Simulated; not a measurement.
Cost and result up the ladder for AlEt2(iBu) (C8H19Al) (28 atoms). Total charge 0; singlet. Geometry: PBE-D4/def2-SVP.

```tsv
atom	x (Å)	y (Å)	z (Å)
Al1	0.143	-0.084	-0.510
C2	-0.359	-2.004	-0.574
C3	-1.247	-2.469	-1.739
H4	-0.869	-2.214	0.398
H5	0.570	-2.616	-0.515
H6	-1.557	-3.533	-1.649
H7	-2.178	-1.869	-1.817
H8	-0.729	-2.371	-2.717
C9	-0.830	1.207	-1.667
C10	-0.540	1.068	-3.175
H11	-0.612	2.245	-1.331
H12	-1.922	1.064	-1.490
H13	-1.123	1.788	-3.791
H14	0.531	1.248	-3.412
H15	-0.785	0.054	-3.554
C16	1.611	0.542	0.689
C17	1.184	0.784	2.156
C18	0.867	-0.530	2.881
C19	-0.005	1.751	2.235
H20	2.006	1.491	0.260
H21	2.458	-0.181	0.663
H22	2.033	1.262	2.701
H23	0.001	-1.050	2.415
H24	0.613	-0.357	3.947
H25	1.726	-1.231	2.845
H26	-0.910	1.315	1.748
H27	0.210	2.710	1.720
H28	-0.287	1.981	3.283
```

The program on 2 threads of AMD EPYC 7R13 on a shared host and a share (18 GiB) of an NVIDIA H100 80GB HBM3. Times are rough, and most runs start from the orbitals of an earlier one. PBE0-D4/def2-TZVP serves as the yardstick here, not as an exact answer. Differences are given only for rows in sets of like size (and for xTB, whose basis is part of the method), since another set adds its own error. Binding counts from free atoms at the same level (Al doublet, C triplet, H doublet; other spins of the atoms weren't run), without zero-point energy or a counterpoise term.

HSE06 is defined as in plane-wave codes, on full-range PBE exchange. Correlated methods freeze 13 core orbitals.

Correlated methods converge slowly with the basis.

```csv
level,functions,wall time
r2SCANh-D4/def2-TZVP,399,3.9 s
PBE-D4/def2-TZVP (with forces),399,3.9 s
HF/STO-3G,68,4.1 s
r2SCAN-D4/def2-TZVP (with forces),399,4.5 s
HSE06-D4/def2-TZVP,399,4.6 s
PBE-D4/def2-SVP,225,5.5 s
PBE0-D4/def2-SVP,225,6 s
PBE0-D4/def2-TZVP,399,8.5 s
revPBE-D4/def2-TZVP,399,10 s
CCSD(T)/def2-TZVP,399,30 s
```

Task: Estimate what each level gives for the binding energy per atom (eV).

Result: 
```
                            level  binding energy per atom (eV)  difference from PBE0-D4/def2-TZVP (eV)
             r2SCANh-D4/def2-TZVP                          4.00                                   -0.03
   PBE-D4/def2-TZVP (with forces)                          4.06                                    0.04
                        HF/STO-3G                          3.98                                       –
r2SCAN-D4/def2-TZVP (with forces)                          4.01                                   -0.01
               HSE06-D4/def2-TZVP                          4.03                                    0.00
                  PBE-D4/def2-SVP                          4.10                                       –
                 PBE0-D4/def2-SVP                          4.06                                       –
                PBE0-D4/def2-TZVP                          4.02                                    0.00
              revPBE-D4/def2-TZVP                          3.98                                   -0.04
                CCSD(T)/def2-TZVP                          3.87                                   -0.15
```
